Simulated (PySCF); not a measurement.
CH3, charge +1, singlet, at a GFN2-xTB geometry (a state made from the parent by changing its charge); WB97M-V/6-311G** run with PySCF.

PySCF was given this input:
```python
from pyscf import gto, scf, dft

mol = gto.Mole()
mol.atom = '''
    C     0.000000    0.000000    0.000000
    H     1.080145   -0.221601    0.001602
    H    -0.731980   -0.824630   -0.003806
    H    -0.348166    1.046231    0.002204
'''
mol.basis = '6-311g**'
mol.charge = 1
mol.spin = 0
mol.verbose = 4
mol.build()

mf = dft.RKS(mol)
mf.xc = 'wb97m_v'
mf.grids.atom_grid = (99, 590)
mf.grids.prune = None
mf.kernel()
```

**Question.** Write the output that PySCF gives for this input, abridged.

**Answer.** 
```
PySCF version 2.14.0

[INPUT] verbose = 4
[INPUT] num. atoms = 4
[INPUT] num. electrons = 8
[INPUT] charge = 1
[INPUT] spin (= nelec alpha-beta = 2S) = 0
[INPUT] symmetry False subgroup None
[INPUT] Mole.unit = angstrom
[INPUT] Symbol           X                Y                Z      unit          X                Y                Z       unit  Magmom
[INPUT]  1 C      0.000000000000   0.000000000000   0.000000000000 AA    0.000000000000   0.000000000000   0.000000000000 Bohr   0.0
[INPUT]  2 H      1.080145000000  -0.221601000000   0.001602000000 AA    2.041178224818  -0.418765198930   0.003027341252 Bohr   0.0
[INPUT]  3 H     -0.731980000000  -0.824630000000  -0.003806000000 AA   -1.383241728659  -1.558324854100  -0.007192297630 Bohr   0.0
[INPUT]  4 H     -0.348166000000   1.046231000000   0.002204000000 AA   -0.657938385885   1.977090053030   0.004164956379 Bohr   0.0

nuclear repulsion = 9.46974096878313
number of shells = 20
number of NR pGTOs = 55
number of NR cGTOs = 36
basis = 6-311g**
ecp = {}

******** <class 'pyscf.dft.rks.RKS'> ********
method = RKS
initial guess = minao
damping factor = 0
level_shift factor = 0
DIIS = <class 'pyscf.scf.diis.CDIIS'>
diis_start_cycle = 1
diis_space = 8
diis_damp = 0
SCF conv_tol = 1e-09
SCF conv_tol_grad = None
SCF max_cycles = 50
direct_scf = True
direct_scf_tol = 1e-13
XC library pyscf.dft.libxc version 7.1.2
    S. Lehtola, C. Steigemann, M. J. T. Oliveira, and M. A. L. Marques,  SoftwareX 7, 1–5 (2018)
XC functionals = wb97m_v
    N. Mardirossian and M. Head-Gordon,  J. Chem. Phys. 144, 214110 (2016)
radial grids:
    Treutler-Ahlrichs [JCP 102, 346 (1995); DOI:10.1063/1.469408] (M4) radial grids

becke partition: Becke, JCP 88, 2547 (1988); DOI:10.1063/1.454033
pruning grids: None
grids dens level: 3
symmetrized grids: False
atomic radii adjust function: <function treutler_atomic_radii_adjust>
User specified grid scheme (99, 590)
** Following is NLC and NLC Grids **
NLC functional = wb97m_v
radial grids:
    Treutler-Ahlrichs [JCP 102, 346 (1995); DOI:10.1063/1.469408] (M4) radial grids

becke partition: Becke, JCP 88, 2547 (1988); DOI:10.1063/1.454033
pruning grids: <function nwchem_prune>
grids dens level: 3
symmetrized grids: False
atomic radii adjust function: <function treutler_atomic_radii_adjust>
small_rho_cutoff = 0
Set gradient conv threshold to 3.16228e-05
Initial guess from minao.
tot grids = 233640
tot grids = 43544
init E= -39.5762341079299
  HOMO = -0.460885528290224  LUMO = -0.159720348226109  gap/eV = 8.19512
cycle= 1 E= -39.4065172201227  delta_E= 0.17  |g|= 0.378  |ddm|= 1.14
  HOMO = -0.966430182821038  LUMO = -0.486869314249333  gap/eV = 13.04952
cycle= 2 E= -39.4480889567043  delta_E= -0.0416  |g|= 0.205  |ddm|= 0.395
  HOMO = -0.889806747788206  LUMO = -0.38942551643084  gap/eV = 13.61607
cycle= 3 E= -39.4573716761639  delta_E= -0.00928  |g|= 0.0118  |ddm|= 0.138
  HOMO = -0.880816072938933  LUMO = -0.380446845341822  gap/eV = 13.61574
cycle= 4 E= -39.4574304628719  delta_E= -5.88e-05  |g|= 0.00133  |ddm|= 0.0286
  HOMO = -0.880682033591199  LUMO = -0.380382831148822  gap/eV = 13.61383
cycle= 5 E= -39.4574315786672  delta_E= -1.12e-06  |g|= 0.000188  |ddm|= 0.00401
  HOMO = -0.880677427525845  LUMO = -0.380355086579485  gap/eV = 13.61446
cycle= 6 E= -39.4574315994621  delta_E= -2.08e-08  |g|= 2.32e-05  |ddm|= 0.000472
  HOMO = -0.880679103630758  LUMO = -0.38035345071485  gap/eV = 13.61455
cycle= 7 E= -39.4574315997959  delta_E= -3.34e-10  |g|= 1.15e-06  |ddm|= 5.24e-05
  HOMO = -0.88067913416409  LUMO = -0.380353431562011  gap/eV = 13.61456
Extra cycle  E= -39.4574315997965  delta_E= -5.76e-13  |g|= 2.52e-07  |ddm|= 2.18e-06
converged SCF energy = -39.4574315997965
```
